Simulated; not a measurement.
Cost and result for the atomization energy of C2H5ClZn (`C[CH](Cl)[ZnH]`) (9 atoms, 8 bonds).

```
atom   x (Å)   y (Å)   z (Å)
  C1  -0.662   0.934  -0.287
  C2  -0.049  -0.447  -0.320
 Cl3   1.251  -0.506  -1.600
 Zn4   0.948  -1.085   1.247
  H5  -1.067   1.220  -1.262
  H6  -1.482   0.950   0.438
  H7   0.061   1.697   0.009
  H8  -0.785  -1.176  -0.661
  H9   1.784  -1.586   2.435
```

The species carries charge 0 and has multiplicity 1. For Zn the d shell is correlated and the shells below it are frozen. Scalar relativity is left out up to krypton. The structure was optimised at the PBE0-D4/def2-TZVP level. Program: an electronic-structure code. All runs use 4 threads of an Arm Neoverse V1 on a shared host. Times are those of one run each, without the atoms' runs, and a repeat can differ threefold. Electronic energies, without spin–orbit coupling; frozen cores. CCSD(T)/CBS adds CCSD(T) − MP2 in def2-TZVPP to the MP2 limit, and its time is that of the two runs behind it. T1 = 0.014. With those shells the extrapolation isn't a true limit. B3LYP takes the VWN-RPA correlation (the form of Gaussian; ORCA's B3LYP/G).

CCSD(T)/CBS is a level of theory with its own doubt, some kJ/mol a heavy atom from the limit and from the frozen cores, so smaller differences don't rank the functionals.

```
                             level  functions  wall time  atomization (kJ/mol)  difference from CCSD(T)/CBS  per bond
   PBE-D4/def2-TZVPP (with forces)        238      2.6 s                2889.0                         56.5       7.1
                PBE0-D4/def2-TZVPP        238      3.2 s                2855.5                         23.0       2.9
r2SCAN-D4/def2-TZVPP (with forces)        238      5.5 s                2861.7                         29.2       3.6
 B3LYP-D4/def2-TZVPP (with forces)        238      5.5 s                2816.4                        -16.1      -2.0
                 B2PLYP/def2-TZVPP        238      5.5 s                2794.4                        -38.1      -4.8
                ωB97X-V/def2-TZVPP        238      8.5 s                2851.2                         18.7       2.3
  ωB97M-V/def2-TZVPP (with forces)        238       12 s                2847.0                         14.5       1.8
                    MP2/def2-QZVPP        434       19 s                2851.2                         18.7       2.3
                CCSD(T)/def2-TZVPP        238    2.1 min                2766.6                        -65.9      -8.2
                 CCSD(T)/CBS(def2)          –    2.4 min                2832.5                          0.0       0.0
```

From PBE to PBE0 (25 % exact exchange), in def2-TZVPP and without D4, the atomization energy moves by −30.7 kJ/mol: exact exchange takes away binding that semilocal exchange gives to molecules. The D4 term adds +29.7 kJ/mol with B3LYP and +15.4 kJ/mol with PBE0; it sums over pairs of atoms, weighted by their polarisabilities, and B3LYP, whose exchange is more repulsive, gets the larger term. In def2-TZVPP, CCSD(T) changes the Hartree–Fock value by +687.5 kJ/mol (the triples alone add +42.3 kJ/mol) and MP2 changes it by +732.7 kJ/mol; breaking electron pairs costs correlation energy, which Hartree–Fock lacks.
